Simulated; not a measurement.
## Molecular dynamics of CH$_{9}$ClFNSi

Input:

```yaml
crystal:
  periodic: [false, false, false]
  atoms:
    - { symbol: Si, position_ang: [-1.3352, -0.7023, 0.1016] }
    - { symbol: C, position_ang: [-0.2694, 1.1325, 0.5581] }
    - { symbol: H, position_ang: [-1.0596, -1.2342, -1.223] }
    - { symbol: H, position_ang: [-1.7867, -1.2845, 1.3481] }
    - { symbol: Cl, position_ang: [-3.1042, 0.3041, -0.4287] }
    - { symbol: H, position_ang: [1.2281, -1.2223, -0.0655] }
    - { symbol: F, position_ang: [0.3224, -1.7371, 0.5418] }
    - { symbol: H, position_ang: [0.6919, 0.4986, -0.2428] }
    - { symbol: "N", position_ang: [1.7354, -0.1805, -0.7263] }
    - { symbol: H, position_ang: [0.5328, 1.1516, 1.2974] }
    - { symbol: H, position_ang: [-0.1869, 1.9237, -0.1882] }
    - { symbol: H, position_ang: [-1.128, 1.4807, 1.144] }
    - { symbol: H, position_ang: [1.7366, -0.2847, -1.7265] }
    - { symbol: H, position_ang: [2.6226, 0.1543, -0.3899] }
magnetization:
  spin_polarized: true
basis:
  gaussian: { orbitals: STO-3G }
hamiltonian:
  xc: hf
md:
  timestep: 0.5
  n_steps: 150
  ensemble: nve
  temperature: 300.0
  initial_velocities: maxwell_boltzmann
  seed: 503673
```

Launched with:

```bash
$ dft run input.yaml --threads 1 --pin off --max-ram 2048MiB --backend cpu --events-out ev --progress --plain --runs-dir out
```

It starts from a rough guess of a transition structure, not a stationary point.

Output, in part (one step line in 2, the closing report, with atoms numbered from 0):

```
md step     0: t =     0.00 fs  T =   300.0 K  F+E_penalty+E_count = -25427.80527389 eV  E_kin = 0.465336 eV  conserved = -25427.33993789 eV  (35 SCF iters)
md step     2: t =     1.00 fs  T =   583.1 K  F+E_penalty+E_count = -25428.24493631 eV  E_kin = 0.904503 eV  conserved = -25427.34043374 eV  (28 SCF iters)
md step     4: t =     2.00 fs  T =  1179.7 K  F+E_penalty+E_count = -25429.17959699 eV  E_kin = 1.829791 eV  conserved = -25427.34980584 eV  (27 SCF iters)
md step     6: t =     3.00 fs  T =  1666.9 K  F+E_penalty+E_count = -25429.97651655 eV  E_kin = 2.585523 eV  conserved = -25427.39099342 eV  (27 SCF iters)
md step     8: t =     4.00 fs  T =  1073.3 K  F+E_penalty+E_count = -25429.01782357 eV  E_kin = 1.664849 eV  conserved = -25427.35297472 eV  (26 SCF iters)
md step    10: t =     5.00 fs  T =  1013.3 K  F+E_penalty+E_count = -25428.91658184 eV  E_kin = 1.571756 eV  conserved = -25427.34482552 eV  (26 SCF iters)
md step    12: t =     6.00 fs  T =  1824.0 K  F+E_penalty+E_count = -25430.21835634 eV  E_kin = 2.829171 eV  conserved = -25427.38918571 eV  (26 SCF iters)
md step    14: t =     7.00 fs  T =  1730.6 K  F+E_penalty+E_count = -25430.04720192 eV  E_kin = 2.684356 eV  conserved = -25427.36284542 eV  (26 SCF iters)
md step    16: t =     8.00 fs  T =  1238.7 K  F+E_penalty+E_count = -25429.26345239 eV  E_kin = 1.921387 eV  conserved = -25427.34206529 eV  (28 SCF iters)
md step    18: t =     9.00 fs  T =  1072.2 K  F+E_penalty+E_count = -25429.00089663 eV  E_kin = 1.663055 eV  conserved = -25427.33784145 eV  (28 SCF iters)
md step    20: t =    10.00 fs  T =  1429.4 K  F+E_penalty+E_count = -25429.55868919 eV  E_kin = 2.217200 eV  conserved = -25427.34148923 eV  (27 SCF iters)
md step    22: t =    11.00 fs  T =  2126.1 K  F+E_penalty+E_count = -25430.66158609 eV  E_kin = 3.297875 eV  conserved = -25427.36371156 eV  (26 SCF iters)
md step    24: t =    12.00 fs  T =  2355.3 K  F+E_penalty+E_count = -25431.04651644 eV  E_kin = 3.653366 eV  conserved = -25427.39315054 eV  (26 SCF iters)
md step    26: t =    13.00 fs  T =  1830.7 K  F+E_penalty+E_count = -25430.16327779 eV  E_kin = 2.839675 eV  conserved = -25427.32360287 eV  (25 SCF iters)
md step    28: t =    14.00 fs  T =  2194.8 K  F+E_penalty+E_count = -25430.79514956 eV  E_kin = 3.404376 eV  conserved = -25427.39077402 eV  (24 SCF iters)
md step    30: t =    15.00 fs  T =  2190.4 K  F+E_penalty+E_count = -25430.76021908 eV  E_kin = 3.397532 eV  conserved = -25427.36268739 eV  (24 SCF iters)
md step    32: t =    16.00 fs  T =  1856.1 K  F+E_penalty+E_count = -25430.23752556 eV  E_kin = 2.879070 eV  conserved = -25427.35845571 eV  (25 SCF iters)
md step    34: t =    17.00 fs  T =  1420.9 K  F+E_penalty+E_count = -25429.55125138 eV  E_kin = 2.204034 eV  conserved = -25427.34721733 eV  (26 SCF iters)
md step    36: t =    18.00 fs  T =  1180.4 K  F+E_penalty+E_count = -25429.17288347 eV  E_kin = 1.831016 eV  conserved = -25427.34186770 eV  (26 SCF iters)
md step    38: t =    19.00 fs  T =  1327.4 K  F+E_penalty+E_count = -25429.40408062 eV  E_kin = 2.058910 eV  conserved = -25427.34517051 eV  (26 SCF iters)
md step    40: t =    20.00 fs  T =  1694.8 K  F+E_penalty+E_count = -25429.99607911 eV  E_kin = 2.628907 eV  conserved = -25427.36717238 eV  (25 SCF iters)
md step    42: t =    21.00 fs  T =  1658.1 K  F+E_penalty+E_count = -25429.93426575 eV  E_kin = 2.571835 eV  conserved = -25427.36243089 eV  (24 SCF iters)
md step    44: t =    22.00 fs  T =  1695.2 K  F+E_penalty+E_count = -25429.97663610 eV  E_kin = 2.629523 eV  conserved = -25427.34711294 eV  (24 SCF iters)
md step    46: t =    23.00 fs  T =  2056.2 K  F+E_penalty+E_count = -25430.56953858 eV  E_kin = 3.189463 eV  conserved = -25427.38007536 eV  (24 SCF iters)
md step    48: t =    24.00 fs  T =  1938.7 K  F+E_penalty+E_count = -25430.35578099 eV  E_kin = 3.007156 eV  conserved = -25427.34862486 eV  (25 SCF iters)
md step    50: t =    25.00 fs  T =  1952.1 K  F+E_penalty+E_count = -25430.39051193 eV  E_kin = 3.027962 eV  conserved = -25427.36254984 eV  (25 SCF iters)
md step    52: t =    26.00 fs  T =  1775.7 K  F+E_penalty+E_count = -25430.10799014 eV  E_kin = 2.754348 eV  conserved = -25427.35364203 eV  (26 SCF iters)
md step    54: t =    27.00 fs  T =  1577.1 K  F+E_penalty+E_count = -25429.78928635 eV  E_kin = 2.446271 eV  conserved = -25427.34301540 eV  (27 SCF iters)
md step    56: t =    28.00 fs  T =  1689.0 K  F+E_penalty+E_count = -25429.96877528 eV  E_kin = 2.619778 eV  conserved = -25427.34899766 eV  (27 SCF iters)
md step    58: t =    29.00 fs  T =  1897.2 K  F+E_penalty+E_count = -25430.31111478 eV  E_kin = 2.942815 eV  conserved = -25427.36830019 eV  (26 SCF iters)
md step    60: t =    30.00 fs  T =  1796.7 K  F+E_penalty+E_count = -25430.13155384 eV  E_kin = 2.786877 eV  conserved = -25427.34467722 eV  (25 SCF iters)
md step    62: t =    31.00 fs  T =  2060.3 K  F+E_penalty+E_count = -25430.56806866 eV  E_kin = 3.195727 eV  conserved = -25427.37234147 eV  (24 SCF iters)
md step    64: t =    32.00 fs  T =  2014.5 K  F+E_penalty+E_count = -25430.50076267 eV  E_kin = 3.124711 eV  conserved = -25427.37605147 eV  (47 SCF iters)
md step    66: t =    33.00 fs  T =  1602.7 K  F+E_penalty+E_count = -25429.81943043 eV  E_kin = 2.485993 eV  conserved = -25427.33343723 eV  (25 SCF iters)
md step    68: t =    34.00 fs  T =  1840.3 K  F+E_penalty+E_count = -25430.22490934 eV  E_kin = 2.854467 eV  conserved = -25427.37044259 eV  (26 SCF iters)
md step    70: t =    35.00 fs  T =  1786.9 K  F+E_penalty+E_count = -25430.12920195 eV  E_kin = 2.771695 eV  conserved = -25427.35750712 eV  (27 SCF iters)
md step    72: t =    36.00 fs  T =  1568.6 K  F+E_penalty+E_count = -25429.77697263 eV  E_kin = 2.433124 eV  conserved = -25427.34384814 eV  (27 SCF iters)
md step    74: t =    37.00 fs  T =  1634.7 K  F+E_penalty+E_count = -25429.88585582 eV  E_kin = 2.535611 eV  conserved = -25427.35024493 eV  (27 SCF iters)
md step    76: t =    38.00 fs  T =  1839.5 K  F+E_penalty+E_count = -25430.20935168 eV  E_kin = 2.853232 eV  conserved = -25427.35611979 eV  (26 SCF iters)
md step    78: t =    39.00 fs  T =  2134.7 K  F+E_penalty+E_count = -25430.66122330 eV  E_kin = 3.311239 eV  conserved = -25427.34998470 eV  (25 SCF iters)
md step    80: t =    40.00 fs  T =  2453.7 K  F+E_penalty+E_count = -25431.19959466 eV  E_kin = 3.806035 eV  conserved = -25427.39355974 eV  (25 SCF iters)
md step    82: t =    41.00 fs  T =  1907.7 K  F+E_penalty+E_count = -25430.30142484 eV  E_kin = 2.959070 eV  conserved = -25427.34235451 eV  (25 SCF iters)
md step    84: t =    42.00 fs  T =  1873.3 K  F+E_penalty+E_count = -25430.25958977 eV  E_kin = 2.905667 eV  conserved = -25427.35392297 eV  (26 SCF iters)
md step    86: t =    43.00 fs  T =  2149.6 K  F+E_penalty+E_count = -25430.71253863 eV  E_kin = 3.334222 eV  conserved = -25427.37831633 eV  (27 SCF iters)
md step    88: t =    44.00 fs  T =  1753.8 K  F+E_penalty+E_count = -25430.07138720 eV  E_kin = 2.720292 eV  conserved = -25427.35109470 eV  (27 SCF iters)
md step    90: t =    45.00 fs  T =  1355.4 K  F+E_penalty+E_count = -25429.44592654 eV  E_kin = 2.102315 eV  conserved = -25427.34361175 eV  (28 SCF iters)
md step    92: t =    46.00 fs  T =  1291.1 K  F+E_penalty+E_count = -25429.34925642 eV  E_kin = 2.002602 eV  conserved = -25427.34665492 eV  (27 SCF iters)
md step    94: t =    47.00 fs  T =  1562.6 K  F+E_penalty+E_count = -25429.76665999 eV  E_kin = 2.423822 eV  conserved = -25427.34283797 eV  (27 SCF iters)
md step    96: t =    48.00 fs  T =  2157.4 K  F+E_penalty+E_count = -25430.71765948 eV  E_kin = 3.346310 eV  conserved = -25427.37134973 eV  (26 SCF iters)
md step    98: t =    49.00 fs  T =  2220.8 K  F+E_penalty+E_count = -25430.82483307 eV  E_kin = 3.444653 eV  conserved = -25427.38018016 eV  (25 SCF iters)
md step   100: t =    50.00 fs  T =  1666.5 K  F+E_penalty+E_count = -25429.92377778 eV  E_kin = 2.584871 eV  conserved = -25427.33890685 eV  (46 SCF iters)
md step   102: t =    51.00 fs  T =  1841.3 K  F+E_penalty+E_count = -25430.20838769 eV  E_kin = 2.856113 eV  conserved = -25427.35227452 eV  (25 SCF iters)
md step   104: t =    52.00 fs  T =  2313.3 K  F+E_penalty+E_count = -25430.96875430 eV  E_kin = 3.588214 eV  conserved = -25427.38054056 eV  (25 SCF iters)
md step   106: t =    53.00 fs  T =  2056.3 K  F+E_penalty+E_count = -25430.54485907 eV  E_kin = 3.189497 eV  conserved = -25427.35536191 eV  (26 SCF iters)
md step   108: t =    54.00 fs  T =  1666.9 K  F+E_penalty+E_count = -25429.92827785 eV  E_kin = 2.585597 eV  conserved = -25427.34268095 eV  (27 SCF iters)
md step   110: t =    55.00 fs  T =  1678.8 K  F+E_penalty+E_count = -25429.94345452 eV  E_kin = 2.604019 eV  conserved = -25427.33943534 eV  (26 SCF iters)
md step   112: t =    56.00 fs  T =  2177.8 K  F+E_penalty+E_count = -25430.73471355 eV  E_kin = 3.378080 eV  conserved = -25427.35663317 eV  (25 SCF iters)
md step   114: t =    57.00 fs  T =  2532.3 K  F+E_penalty+E_count = -25431.31031235 eV  E_kin = 3.927945 eV  conserved = -25427.38236759 eV  (24 SCF iters)
md step   116: t =    58.00 fs  T =  2037.1 K  F+E_penalty+E_count = -25430.52376573 eV  E_kin = 3.159753 eV  conserved = -25427.36401262 eV  (24 SCF iters)
md step   118: t =    59.00 fs  T =  1553.2 K  F+E_penalty+E_count = -25429.73742768 eV  E_kin = 2.409139 eV  conserved = -25427.32828849 eV  (25 SCF iters)
md step   120: t =    60.00 fs  T =  2059.1 K  F+E_penalty+E_count = -25430.57648233 eV  E_kin = 3.193893 eV  conserved = -25427.38258953 eV  (25 SCF iters)
md step   122: t =    61.00 fs  T =  2051.1 K  F+E_penalty+E_count = -25430.55359984 eV  E_kin = 3.181465 eV  conserved = -25427.37213452 eV  (25 SCF iters)
md step   124: t =    62.00 fs  T =  1388.7 K  F+E_penalty+E_count = -25429.49856014 eV  E_kin = 2.154104 eV  conserved = -25427.34445573 eV  (25 SCF iters)
md step   126: t =    63.00 fs  T =  1005.5 K  F+E_penalty+E_count = -25428.89394038 eV  E_kin = 1.559585 eV  conserved = -25427.33435489 eV  (26 SCF iters)
md step   128: t =    64.00 fs  T =  1310.2 K  F+E_penalty+E_count = -25429.37373334 eV  E_kin = 2.032226 eV  conserved = -25427.34150766 eV  (26 SCF iters)
md step   130: t =    65.00 fs  T =  2012.4 K  F+E_penalty+E_count = -25430.48686594 eV  E_kin = 3.121461 eV  conserved = -25427.36540509 eV  (25 SCF iters)
md step   132: t =    66.00 fs  T =  2285.8 K  F+E_penalty+E_count = -25430.92676846 eV  E_kin = 3.545622 eV  conserved = -25427.38114675 eV  (24 SCF iters)
md step   134: t =    67.00 fs  T =  1786.5 K  F+E_penalty+E_count = -25430.12579646 eV  E_kin = 2.771090 eV  conserved = -25427.35470629 eV  (24 SCF iters)
md step   136: t =    68.00 fs  T =  1644.1 K  F+E_penalty+E_count = -25429.88307211 eV  E_kin = 2.550253 eV  conserved = -25427.33281960 eV  (24 SCF iters)
md step   138: t =    69.00 fs  T =  2327.2 K  F+E_penalty+E_count = -25430.99834287 eV  E_kin = 3.609791 eV  conserved = -25427.38855199 eV  (24 SCF iters)
md step   140: t =    70.00 fs  T =  2255.0 K  F+E_penalty+E_count = -25430.85923536 eV  E_kin = 3.497803 eV  conserved = -25427.36143269 eV  (25 SCF iters)
md step   142: t =    71.00 fs  T =  1847.2 K  F+E_penalty+E_count = -25430.20439043 eV  E_kin = 2.865302 eV  conserved = -25427.33908837 eV  (26 SCF iters)
md step   144: t =    72.00 fs  T =  1893.6 K  F+E_penalty+E_count = -25430.28050498 eV  E_kin = 2.937239 eV  conserved = -25427.34326646 eV  (27 SCF iters)
md step   146: t =    73.00 fs  T =  2297.4 K  F+E_penalty+E_count = -25430.92001320 eV  E_kin = 3.563574 eV  conserved = -25427.35643898 eV  (26 SCF iters)
md step   148: t =    74.00 fs  T =  2556.5 K  F+E_penalty+E_count = -25431.33716032 eV  E_kin = 3.965390 eV  conserved = -25427.37176995 eV  (25 SCF iters)
md step   150: t =    75.00 fs  T =  2177.6 K  F+E_penalty+E_count = -25430.74989873 eV  E_kin = 3.377691 eV  conserved = -25427.37220732 eV  (48 SCF iters)
Total energy: -25430.74989873 eV, -934.5628211969 hartree
Atom 0 at    -1.416066    -0.574106     0.151881 Å, force    -1.991524     2.262444     1.519868 eV/Å
Atom 1 at    -0.887249     0.834322     1.346957 Å, force     2.098433    -0.067009    -0.575615 eV/Å
Atom 2 at    -1.022646    -0.637114    -1.138917 Å, force     1.721239     0.359895    -2.060148 eV/Å
Atom 3 at    -1.792062    -1.888759     0.441822 Å, force    -0.167218    -0.506330     1.106978 eV/Å
Atom 4 at    -3.338727     0.321693    -0.489567 Å, force     0.627193    -0.622929     0.651042 eV/Å
Atom 5 at     1.193180    -0.817702    -0.089926 Å, force     2.054985     0.334170    -1.501165 eV/Å
Atom 6 at     0.582091    -1.213445     0.488176 Å, force    -2.221373    -0.668791     1.253517 eV/Å
Atom 7 at     2.435573    -1.453418    -2.036095 Å, force    -0.987990     2.390933     2.738994 eV/Å
Atom 8 at     2.528099    -0.699667    -1.221285 Å, force    -7.089065    -6.488946    -2.999266 eV/Å
Atom 9 at     0.058127     0.560331     1.803690 Å, force     0.164223    -0.221230    -0.219846 eV/Å
Atom 10 at    -0.646541     1.733151     0.768944 Å, force    -0.388655    -0.519778    -0.066270 eV/Å
Atom 11 at    -1.432432     1.193961     2.200068 Å, force    -1.520186    -0.611607    -0.208845 eV/Å
Atom 12 at     3.420196    -0.919207    -1.052636 Å, force     7.160176     0.279762     2.182502 eV/Å
Atom 13 at     2.390820     0.119066    -1.714508 Å, force     0.539762     4.079414    -1.821747 eV/Å
Dipole moment:     1.855192    -0.276161    -0.190778 e Å
```

All steps were run. The conserved energy stayed within 4.2 meV per atom of its start (net change -2.3 meV per atom), so there is no drift, though single steps change it by up to 46 meV in the whole system, a sign of fast motions only just resolved. The system heated up, since it started high on the potential surface and ran downhill. A run of 0.075 ps of so small a system gives no equilibrium averages. The orbitals stay closed-shell, which can raise the energy where a bond breaks towards radicals; this wasn't checked here. Limits of this set-up: minimal basis.

The step under study would form Si1–F7, H6–N9, C2–H8 and break Si1–C2, H6–F7, H8–N9. These pairs go: Si1–F7 2.00 → 2.12 Å, H6–N9 1.33 → 1.75 Å, C2–H8 1.40 → 5.26 Å, Si1–C2 2.17 → 1.92 Å, H6–F7 1.21 → 0.93 Å, H8–N9 1.34 → 1.11 Å. In the last frame they stand as before the step (other bonds may differ from the relaxed reactants and products). These pairs come and go: their bonding changes 23 times, last at 74 of 75 fs, so the outcome isn't settled. It ends as CH5ClSi + FH + H3N. Pairs count as bonded within 1.25 times the sum of covalent radii (0.12 Å more for H–H).

Last frame:

```xyz
14
Properties=species:S:1:pos:R:3
Si -1.416 -0.574 0.152
C -0.887 0.834 1.347
H -1.023 -0.637 -1.139
H -1.792 -1.889 0.442
Cl -3.339 0.322 -0.490
H 1.193 -0.818 -0.090
F 0.582 -1.213 0.488
H 2.436 -1.453 -2.036
N 2.528 -0.700 -1.221
H 0.058 0.560 1.804
H -0.646 1.733 0.769
H -1.432 1.194 2.200
H 3.420 -0.919 -1.053
H 2.391 0.119 -1.714
```

The run took 5.1 min on 1 CPU thread of a shared host.
